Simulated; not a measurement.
A set of 12 reactions (group exchange), with CCSD(T)/CBS values in kJ/mol:

```json
{"reaction": "`ClB[TeH]` + `C=C(N)CN` → `NCB[TeH]` + `C=C(N)Cl`", "ΔE": "127.4"}
{"reaction": "`[F][Ge]([F])([Cl])[SeH]` + `F[SiH](F)F` → `F[Si](F)(F)[SeH]` + `[F][GeH]([F])[Cl]`", "ΔE": "3.6"}
{"reaction": "`O[SiH](O)C[SiH](O)Cl` + `F[SiH2]F` → `O[SiH](O)[SiH](F)F` + `C[SiH](O)Cl`", "ΔE": "68.1"}
{"reaction": "`[SH][Sn]([SH])([SH])[Cl]` + `FC(F)(F)F` → `[F][Sn]([SH])([SH])[SH]` + `FC(F)(F)Cl`", "ΔE": "76.1"}
{"reaction": "`[GeH3][SiH2][GeH3]` + `N[CH2][GeH2][SiH3]` → `[SiH3][GeH2][GeH2][SiH2][GeH3]` + CH₃NH₂", "ΔE": "-68.7"}
{"reaction": "`Cl[SiH2][O][SnH3]` + SiH₄ → `[SiH3][SiH2][O][SnH3]` + HCl", "ΔE": "124.4"}
{"reaction": "`N[SiH2][GaH2]` + BH₃ → `[BH2][GaH2]` + `N[SiH3]`", "ΔE": "16.4"}
{"reaction": "`BN=CC` + BH₃ → `BC=NB` + CH₄", "ΔE": "-35.4"}
{"reaction": "`N[SiH](N)[Ga]([F])[Cl]` + CH₃NH₂ → `[NH2][Ga]([F])[Cl]` + `C[SiH](N)N`", "ΔE": "-100.0"}
{"reaction": "`C[Si](O)(O)F` + SiH₄ → `C[Si](O)(O)[SiH3]` + H–F", "ΔE": "182.8"}
{"reaction": "`CCB(C)F` + `F[SiH3]` → `CB(F)[SiH2]F` + `CC`", "ΔE": "35.1"}
{"reaction": "`CB(N)[SiH2]O` + `C[SiH2]C` → `C[SiH2]C[SiH2]O` + `CBN`", "ΔE": "-37.0"}
```

Gas-phase electronic energies from the program, PBE0-D4/def2-TZVP geometries. CBS: MP2 limit from def2 TZ/QZ plus the TZ coupled-cluster correction, frozen cores. This one scheme is used for every species. Functionals use def2-TZVPP. B3LYP here is the variant with VWN-RPA as its local correlation; programs differ in this. def2 core potentials past Kr. For Ga, Ge, Se, Sn, Te outer-core shells are correlated without core-valence functions, which leaves a few kJ/mol of doubt a bond. Scalar relativity is left out up to krypton. Each species was taken in one conformer, which may not be the lowest.

(1) Give the mean, mean absolute and largest difference (level minus CCSD(T)/CBS, kJ/mol) for: PBE-D4, r2SCAN-D4, ωB97M-V, PBE0, B3LYP, HF/def2-TZVPP, MP2/def2-TZVPP, SCS-MP2/def2-TZVPP, CCSD(T)/def2-TZVPP, HF/def2-QZVPP, MP2/def2-QZVPP, SCS-MP2/def2-QZVPP, MP2/CBS(def2), CCSD/CBS(def2). (Best estimate.)

The largest T1 diagnostic in the set is 0.017, for `BC=NB` (customary mark 0.02).

CCSD(T)/CBS is a level of theory with its own doubt, and the functionals carry their triple-zeta basis error, so these figures describe this set and don't rank the functionals.

Answers

(1) Computed: 
```tsv
level	mean	mean absolute	largest
PBE-D4	-4.1	11.1	29.3
r2SCAN-D4	-0.4	3.2	8.3
ωB97M-V	2.3	3.1	9.2
PBE0	-1.4	6.6	17.1
B3LYP	0.3	7.2	-18.9
HF/def2-TZVPP	7.6	11.6	36.6
MP2/def2-TZVPP	3.0	5.9	-12.2
SCS-MP2/def2-TZVPP	3.4	5.2	12.1
CCSD(T)/def2-TZVPP	1.5	2.4	6.2
HF/def2-QZVPP	7.3	11.8	38.3
MP2/def2-QZVPP	2.1	5.1	-11.0
SCS-MP2/def2-QZVPP	2.4	4.3	10.8
MP2/CBS(def2)	1.6	4.5	10.8
CCSD/CBS(def2)	0.6	1.7	4.8
```

Wall times of runs on species here (2 to 17 atoms): PBE-D4/def2-TZVPP single point (45 runs), 0.2 to 11 s each on 2 to 4 threads, plus one NVIDIA H100 GPU for 5 of the runs; B97M-V/def2-TZVPP single point (35 runs), 0.45 to 20 s each on 2 to 4 threads, plus one NVIDIA H100 GPU for 2 of the runs; MP2/def2-QZVPP single point (35 runs), 3.4 to 43 s each on 2 to 4 threads, plus one NVIDIA H100 GPU for 6 of the runs; PBE0-D4/def2-TZVP vibrational analysis (34 runs), 1.2 s to 6.3 min each on 2 to 4 threads, plus one NVIDIA H100 GPU for 2 of the runs. They ran on various AMD EPYC, Arm Neoverse and Intel Xeon processors (where recorded). Some hosts and some GPUs were shared, so the times are rough. The program was a development build.
